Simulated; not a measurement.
Initial-state core-level shifts of neutral californium when its valence configuration changes from [Rn] 5f10 7s2. Calculated with a radial shooting solver on a logarithmic mesh with Libxc functionals: Dirac Kohn-Sham, PBE, spin-unpolarised, spherical densities, finite nucleus; open shells fill j = l - 1/2 first; Fermi nuclear charge, rms radius 5.84 fm (estimated from 0.836 A^(1/3) + 0.57 fm). Shifts are changes of the shell-averaged eigenvalues in eV (positive: less bound); the change of the density at the nucleus, which sets a Mossbauer isomer shift, is in e/bohr^3, on a base of 1.028e+07.

\begin{tabular}{lrrrrr}
valence & 1s & 3p & 4p & 4f & density at nucleus \\ \hline
5f10 7s1 7p1 & -1.260 & -1.235 & -1.239 & -1.237 & -183 \\
5f10 6d1 7p1 & -0.737 & -0.684 & -0.685 & -0.684 & -413 \\
5f9.5 7s2 7p0.5 & -3.352 & -3.615 & -3.612 & -3.625 & +141 \\
5f9 6d1 7s1 7p1 & -5.789 & -6.324 & -6.309 & -6.339 & -6 \\
5f7 6d1 7s1 7p3 & -21.500 & -23.588 & -23.429 & -23.539 & +574 \\
5f10 7s1.5 7p0.5 & -0.649 & -0.637 & -0.638 & -0.638 & -88 \\
5f9 7s2 7p1 & -6.898 & -7.471 & -7.455 & -7.484 & +298 \\
5f8 6d2 7s2 & -9.438 & -10.665 & -10.599 & -10.668 & +428 \\
5f10 6d1 7s1 & +0.313 & +0.341 & +0.343 & +0.342 & -219 \\
\end{tabular}

Cost: 10 timed runs behind this took 0.22 to 0.25 s of wall time each (median 0.24 s), on one thread (processor not recorded).
